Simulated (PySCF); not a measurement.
**Energy profile**

The step: C₂H₉NSi (C[SiH](C)N) → C₂H₆Si (C[Si]C) + NH₃ (still joined by a long Si–N bond); bonds formed: N2–H3; bonds broken: Si1–H3; bonds weakened to dative contacts: Si1–N2 (atoms numbered as in the saddle structure below).

```
13
angstrom
Si 0.2597 -0.5471 -0.4445
N 1.5982 0.6593 0.1727
H 1.8151 -0.1978 -0.8349
C -0.5774 -1.2648 1.0851
C -0.9442 0.6962 -1.1877
H 1.5063 1.6700 0.1329
H 2.2136 0.3637 0.9189
H -0.9318 -0.4537 1.7315
H -1.4400 -1.8733 0.7973
H 0.0973 -1.9021 1.6599
H -1.3281 1.3773 -0.4187
H -0.4700 1.2881 -1.9743
H -1.7987 0.1841 -1.6383
```

Electronic energies by CCSD(T) at an estimated basis limit (MP2 extrapolated from triple and quadruple zeta, plus CCSD(T) − MP2 in triple zeta), on PBE0-D4/def2-TZVP structures; C$_{2}$H$_{9}$NSi, closed shell; no counterpoise correction. PySCF 2.14 with density fitting (its default auxiliary sets; JK sets also for MP2 and CCSD(T)); basis: def2-TZVPP and def2-QZVPP; cores frozen in the correlated methods. Extrapolation: Hartree–Fock as exp(−7.88 √X), correlation as X^−2.97.

**Question.** Give the profile in kJ/mol, counted from the start structure. (To be estimated.)

**Answer.** By the calculation:
```tsv
point	kJ/mol
start structure	0.0
saddle	320.8
end structure	185.8
separated: C$_{2}$H$_{6}$Si (linked as [CH3][Si][CH3]; Si1, C4, C5, H8, H9, H10, H11, H12, H13; singlet) + NH$_{3}$ (N2, H3, H6, H7; singlet)	279.2
```

The T1 diagnostic stays at or below 0.012. The restricted Hartree–Fock reference is unstable towards an unrestricted one at one or more of these structures.

Losses and insertions of silylenes and their heavier kin drive the gas-phase chemistry of silicon and germanium vapour deposition.

For scale, one of the runs: CCSD(T)/def2-TZVPP, 261 basis functions, launched by `OMP_NUM_THREADS=4 python run.py`. Time: 21 min of wall clock on 4 CPU threads of an Arm Neoverse V2; the host was shared. Peak host memory: 5.9 GiB.
